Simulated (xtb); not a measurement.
H₆NSi₂, charge -1, singlet, geometry from GFN2-xTB (a state made from the parent by changing its charge).

Input for xtb:
```
$ xtb mol.xyz --gfn 0 --chrg -1 --json

# file mol.xyz
9

Si     1.53872972    -0.17008738     0.14129565
N     -0.00530870    -0.21121775    -0.48263401
Si    -1.53718298     0.23162761    -0.00067579
H      2.46243016    -0.79758725    -0.84774160
H      2.15455510     1.17085418     0.42492923
H      1.81545618    -0.90256635     1.42366662
H     -2.13681352    -0.46496800     1.18802558
H     -2.48402404    -0.06157075    -1.11544034
H     -1.79609733     1.67279906     0.33632047
```

**Question.** What does this run give for the total energy, HOMO-LUMO gap, partial charges in atom order?

**Answer.** 
total energy: -11.4728 Eh
HOMO-LUMO gap: 5.86 eV
partial charges in atom order: Si1 0.69, N2 -1.15, Si3 0.69, H4 -0.19, H5 -0.21, H6 -0.21, H7 -0.21, H8 -0.19, H9 -0.21
